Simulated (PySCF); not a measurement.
Telling isomers of C5H10ClNSi2 apart by NMR

Level of theory: PBE0/pcSseg-1 with gauge-including orbitals, geometry: GFN2-xTB, in PySCF (non-relativistic, single conformer, isolated molecule, fast rotation and ring inversion assumed for equivalent nuclei).

δ = σ(ref) − σ, references computed at the same level: $^{1}$H, $^{13}$C against TMS. Where no couplings were computed, multiplicities follow the n + 1 count of equivalent neighbours, and m marks all less simple cases (inequivalent or close neighbours, rings, F or P nearby). Shifts are as computed. Against solution values, carbons near 30 ppm lie about +3 ppm off and those near 130 ppm about +5 ppm; carbons on Cl a further +6 ppm. Of 1309 compounds with measured shifts, 239 miss one by over three times the rms of a fit or turn the order of signals round; such compounds aren't used in these exercises. Carbons bonded to Cl come out too deshielded. OH and NH positions are gas-phase values without hydrogen bonding to other molecules.

(1) Tabulate the signals of `C#C[Si@](Cl)([SiH2]N)C(=C)C`, `N#C[Si@@H]1CC[C@@H](Cl)[SiH2]C1` and their relative energies.

(2) What is the quickest way to tell C#C[Si@](Cl)([SiH2]N)C(=C)C from N#C[Si@@H]1CC[C@@H](Cl)[SiH2]C1?

Results:

(1) 
```json
{"SMILES": "C#C[Si@](Cl)([SiH2]N)C(=C)C", "carbon types": "2×C 1×CH 1×CH2 1×CH3", "δC": "152.9, 135.4, 106.7, 89.0, 25.6", "δH": "6.15 (m, 1H), 6.06 (m, 1H), 5.17 (d, 1H), 4.88 (d, 1H), 2.25 (s, 1H), 2.21 (s, 3H), 0.13 (br s, 2H)", "E rel. (kcal/mol)": "17.8"}
{"SMILES": "N#C[Si@@H]1CC[C@@H](Cl)[SiH2]C1", "carbon types": "1×C 1×CH 3×CH2", "δC": "125.9, 49.8, 31.6, 9.1, -12.1", "δH": "4.79 (m, 1H), 4.71 (m, 1H), 4.45 (m, 1H), 3.78 (m, 1H), 2.54 (m, 1H), 2.29 (m, 1H), 1.66 (m, 1H), 0.86 (m, 1H), 0.41 (m, 1H), 0.05 (m, 1H)", "E rel. (kcal/mol)": "0.0"}
```

Energies are electronic energies at PBE0/pcSseg-1 on these geometries, without zero-point or thermal terms, each for the one conformer computed, which needn't be the lowest.

(2) Both give the same number of carbon signals, but DEPT or the intensities differ. The first has a terminal =CH2 carbon at 135.4 ppm, the second an sp3 CH2 in a ring at 31.6 ppm. Their most deshielded carbons lie at 152.9 and 125.9 ppm. In the proton spectra the most deshielded non-exchanging signals are 6.15 (m, 1H) and 4.79 (m, 1H).

Run times: of two timed runs behind this (PBE0/pcSseg-1 NMR shielding; inputs of 19 atoms), the shorter took 90 s of wall time and the longer 1.9 min, on one thread of Arm Neoverse N1. The hosts were shared with other jobs, which can slow a run.
